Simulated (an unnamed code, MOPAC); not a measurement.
Process, species as SMILES: SB(S)S → [S-]B(S)S + H+

Wanted: gas-phase deprotonation energy (enthalpy at 298 K), in kcal/mol. The neutral B(SH)3 starts from its planar Cs conformer, with one S-H bond turned the other way round, not from the threefold C3h one. Conventions: spin-orbit terms left out; no dispersion term unless named; valence correlation only; non-relativistic; LANL2DZ with its own core potentials from Na on. CBS(X,Y): correlation extrapolated as X^-3; Hartree-Fock from the larger set. First-principles rows: single points at B3LYP-D3(BJ) geometries (unnamed code), with unscaled harmonic terms from B3LYP/6-31G* (unnamed code) at its own minima. Semi-empirical rows: MOPAC heats of formation at their own minima for 298 K, the proton's as measured. Anions need diffuse functions, which STO-3G, LANL2DZ, def2-SVP, cc-pVDZ and Pople sets without + lack.

| species | coefficient | E at B3LYP/LANL2DZ (unnamed code), Eh | E at wB97M-V/def2-TZVPD (unnamed code), Eh | H(298 K) - E, kcal/mol | heat of formation at AM1 (MOPAC), kcal/mol |
|---|---|---|---|---|---|
| SB(S)S | -1 | -57.01023 | -1221.28470 | 25.37 | -42.84 |
| [S-]B(S)S | +1 | -56.49313 | -1220.75568 | 19.02 | -79.42 |
| H+ | +1 | 0.00000 | 0.00000 | 1.48 | 365.69 |

Coupled cluster (unnamed code) is a level with limits of its own, used here on species with T1 under 0.025 (0.045 for open shells) and stable references: CCSD(T)/CBS(aug-cc-pV(T+d)Z,aug-cc-pV(Q+d)Z). Value to compare with, CCSD(T)/CBS(aug-cc-pV(T+d)Z,aug-cc-pV(Q+d)Z) (unnamed code): 328.5 kcal/mol. 1 Eh = 627.5095 kcal/mol.

Task: Work the quantity out at each level, and compare with CCSD(T)/CBS(aug-cc-pV(T+d)Z,aug-cc-pV(Q+d)Z) (unnamed code).

Result: 
- B3LYP/LANL2DZ: the sum of coefficient times E is 0.51710 Eh, or 324.49 kcal/mol; the thermal terms add -4.87. Result: 319.6 kcal/mol. Its difference against CCSD(T)/CBS(aug-cc-pV(T+d)Z,aug-cc-pV(Q+d)Z) (unnamed code) is -8.9 kcal/mol.
- wB97M-V/def2-TZVPD: the sum of coefficient times E is 0.52902 Eh, or 331.97 kcal/mol; the thermal terms add -4.87. Result: 327.1 kcal/mol. Its difference against CCSD(T)/CBS(aug-cc-pV(T+d)Z,aug-cc-pV(Q+d)Z) (unnamed code) is -1.4 kcal/mol.
- AM1: the sum of coefficient times heat of formation is 329.11 kcal/mol; it needs no thermal term. Its difference against CCSD(T)/CBS(aug-cc-pV(T+d)Z,aug-cc-pV(Q+d)Z) (unnamed code) is 0.6 kcal/mol.
